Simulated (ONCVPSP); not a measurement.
Fr: ONCV pseudisation with PBE, scalar-relativistic reference atom.

Fr (Z = 87), optimised norm-conserving Vanderbilt (ONCV), made with ONCVPSP 4.0.1 (PBE, scalar-relativistic). Core [Rn], reference 6d0.5 7s0.5. Waves: 7s: rc 3.85 bohr, ncon 5, nbas 9, qcut 1.9 1/bohr, 1 projector; p scattering state at 0.22 Ha: rc 3.85 bohr, ncon 4, nbas 8, qcut 1.8 1/bohr, 2 projectors, debl 1.5 Ha; 6d: rc 4.00 bohr, ncon 4, nbas 8, qcut 2.6 1/bohr, 2 projectors, debl 0.8 Ha. Local part: polynomial inside 2.40 bohr (lpopt 1, dvloc0 4 Ha). Core correction: none.

All-electron outer shells of the reference configuration (PBE, scalar-relativistic, ld1.x):

```csv
shell,level (eV),outermost node (bohr),outermost maximum (bohr)
6p,-12.54,1.01,1.93
7s,-2.37,2.12,4.52
6d,-0.44,1.29,4.36
```

Results:

```
Cutoffs needed      : 2.1 Ha and 12 Ha (the cutoffs (Ha) at which the residual kinetic energy of the hardest occupied pseudo-wave falls to 1 and 0.1 mHa per electron) The cutoffs count occupied waves only; projector 2 of the p channel, the hardest unoccupied one, needs 20 Ha at the loose tolerance.
Ghost test          : no bound ghost flagged; GHOST(+) flagged for s at 6.5 eV, p at 48.7 eV
Configuration tests : 1 of 4 tests not solved or not reliable
```

Generation and tests took about 5.1 s on one core of a shared server CPU.
